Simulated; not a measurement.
Results of a calculation; reference values are marked as such.
Es XIII, configuration [Xe] 4f14 5d9 5f5 6s2 6p3 (not the ground configuration). Code: a radial shooting solver on a logarithmic mesh with Libxc functionals. Model: scalar-relativistic Kohn-Sham, r2SCAN, spin-polarised, spherical densities, finite nucleus; open shells are filled with parallel spins first (spin-orbit coupling, left out, can overturn this in heavy ions); meta-GGA in the generalised Kohn-Sham scheme; Fermi nuclear charge, rms radius 5.85 fm (estimated from 0.836 A^(1/3) + 0.57 fm).

Unscreened Slater integrals over Kohn-Sham orbitals (eV). They are taken over the spin-up orbitals.

integral    value
F0(6p,6p)  18.976
F2(6p,6p)  10.481
F0(6p,5f)  21.593
F2(6p,5f)  9.5169
G2(6p,5f)  4.8057
G4(6p,5f)  3.9026
F0(6p,6s)  20.096
G1(6p,6s)  12.823
F0(6p,5d)  22.535
F2(6p,5d)  8.4600
G1(6p,5d)  2.4481
G3(6p,5d)  2.4560
F0(5f,5f)  27.573
F2(5f,5f)  14.300
F4(5f,5f)  9.6006
F6(5f,5f)  7.1556
F0(5f,6s)  23.688
G3(5f,6s)  6.4051
F0(5f,5d)  30.008
F2(5f,5d)  15.295
F4(5f,5d)  10.225
G1(5f,5d)  18.860
G3(5f,5d)  11.877
G5(5f,5d)  8.5706
F0(6s,6s)  21.592
F0(6s,5d)  24.969
G2(6s,5d)  4.3597
F0(5d,5d)  33.362
F2(5d,5d)  17.736
F4(5d,5d)  12.169

Derived for the open shells (J is the average intra-shell exchange parameter used in DFT+U). 5d: Racah B = F2/49 - 5 F4/441 = 0.2240 eV, C = 35 F4/441 = 0.9658 eV, C/B = 4.31, F4/F2 = 0.686, J = (F2 + F4)/14 = 2.136 eV. 5f: F4/F2 = 0.671, F6/F2 = 0.500, J = (286 F2 + 195 F4 + 250 F6)/6435 = 1.204 eV. 6p: J = F2/5 = 2.096 eV.

Cost: the run behind this took 0.21 s on one thread (processor not recorded).
